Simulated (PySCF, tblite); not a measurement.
One entry of a table of gas-phase calculations, keyed by method. Lists by class give the value and the number of equivalent atoms.

```json
{
 "formula": "C5H7NO3Si",
 "smiles": "C#CC(=O)O[Si@@H](C)NC=O",
 "charge": 0,
 "multiplicity": 1,
 "geometry_level": "GFN2-xTB",
 "atoms_angstrom": [
  ["C", 4.388, 0.078, 0.162],
  ["C", 3.219, 0.349, 0.156],
  ["C", 1.821, 0.712, 0.17],
  ["O", 1.417, 1.753, 0.62],
  ["O", 1.063, -0.233, -0.358],
  ["Si", -0.581, -0.314, -0.629],
  ["C", -1.15, -1.926, 0.174],
  ["N", -1.309, 1.081, 0.138],
  ["C", -2.644, 1.243, 0.077],
  ["O", -3.375, 0.456, -0.471],
  ["H", 5.411, -0.165, 0.163],
  ["H", -0.691, -0.198, -2.078],
  ["H", -0.678, -2.786, -0.29],
  ["H", -0.919, -1.955, 1.238],
  ["H", -2.224, -2.032, 0.063],
  ["H", -0.74, 1.792, 0.579],
  ["H", -3.015, 2.156, 0.575]
 ],
 "electronic_structure_code": "PySCF",
 "results": {
  "GFN2-xTB geometry": {
   "point_group": "C1",
   "rotational_constants_GHz": [2.76, 0.608, 0.521]
  },
  "PBE0/pcSseg-1 ground state and GIAO shieldings, non-relativistic": {
   "dipole_D": 3.13,
   "homo_eV": -7.8,
   "lumo_eV": -1.74,
   "shift_vs_computed_TMS_C_by_class_ppm": [
    [168.7, 1],
    [156.7, 1],
    [83.9, 1],
    [80.0, 1],
    [1.6, 1]
   ],
   "shift_vs_computed_TMS_H_by_class_ppm": [
    [8.43, 1],
    [6.76, 1],
    [5.62, 1],
    [2.43, 1],
    [0.67, 3]
   ],
   "shielding_other_nuclei_by_class_ppm": [
    ["N", 132.5, 1],
    ["O", -114.8, 1],
    ["O", -110.7, 1],
    ["O", 125.8, 1],
    ["Si", 356.1, 1]
   ],
   "charges_hirshfeld_e_by_atom": [-0.05, -0.05, 0.23, -0.23, -0.18, 0.48, -0.21, -0.21, 0.14, -0.27, 0.11, -0.07, 0.05, 0.05, 0.05, 0.11, 0.05]
  },
  "GFN2-xTB harmonic vibrations, gas phase": {
   "strongest_ir_bands_cm-1_km_per_mol_modes": [
    [846.6, 415.1, 2],
    [1208.2, 885.7, 1],
    [1339.8, 361.5, 1],
    [1731.3, 401.9, 1],
    [1747.0, 521.7, 1],
    [2314.6, 224.2, 1]
   ],
   "zpe_kcal_per_mol": 70.5
  }
 }
}
```

The dipole matches unit charges of opposite sign 0.65 Å apart (1 e·Å = 4.8032 D). With B = h/(8π²I), that is 505.379 GHz u Å² over I, the principal moments of inertia are 183.1, 831.4 and 970.3 u Å² (most abundant isotopes). The rotational constants make it an asymmetric top with κ = (2B − A − C)/(A − C) = -0.92, nearer the prolate limit (−1). A dipole of 3.13 D is allowed in C1, and pure rotational transitions are dipole-allowed.

 NMR classes are plain means over equivalent atoms (diastereotopic ones count apart unless rotation or inversion swaps them), as if these changed places fast; in this geometry the members of some classes differ.

Shape of the structure used: `[CH:1]#[C:2][C:3](=[O:4])[O:5][Si@@H:6]([CH3:7])[NH:8][CH:9]=[O:10]`: C2–C3–O5–Si6 -178°, C3–O5–Si6–C7 -127°, O5–Si6–N8–C9 -179°, Si6–N8–C9–O10 1°.

One conformer stands for the species.

Wall-clock with 17 atoms in the input: PBE0/pcSseg-1 NMR shielding in PySCF, 94 s, on one thread of Arm Neoverse N1. Time covers all that its run computed. The hosts were shared with other jobs.
